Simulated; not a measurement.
Valence configurations of the einsteinium ion Es+ (all share [Rn]). Calculated with a radial shooting solver on a logarithmic mesh with Libxc functionals: Dirac Kohn-Sham, PBE, spin-unpolarised, spherical densities, point nucleus; open shells fill j = l - 1/2 first. Energies are relative to 5f11 7s1; eigenvalues in eV.

valence           E (eV)  e(5f5/2)  e(5f7/2)  e(6d3/2)  e(7p1/2)  e(7s1/2)
5f11 7s1           0.000   -11.947   -10.170         -         -    -9.466
5f10 7s1 7p1       6.712   -18.724   -16.838         -    -7.498   -11.548
5f10.5 7s1.5       0.838   -14.697   -12.867         -         -   -10.191
5f9 7s1 7p2       18.870   -25.892   -23.900         -    -8.848   -13.453
5f11 6d1           2.836   -10.832    -9.060    -6.037         -         -
5f10 7s1.5 7p0.5   4.697   -18.171   -16.287         -    -7.226   -11.236
5f10 7s2           2.703   -17.607   -15.725         -         -   -10.911
5f10.5 6d0.5 7s1   2.062   -14.001   -12.174    -7.369         -    -9.875
5f12               1.033    -7.161    -5.488         -         -         -
5f8 7s2 7p2       31.840   -32.383   -30.285         -    -9.655   -14.726

NIST lists [Rn] 5f11 7s1 as the ground configuration; this level of theory agrees among the configurations tried. The energies are those of spherical spin-averaged densities, not of single terms.

Time and hardware: 10 timed runs behind this needed 0.21 to 0.24 s of wall time each (median 0.23 s), on one thread (processor not recorded).
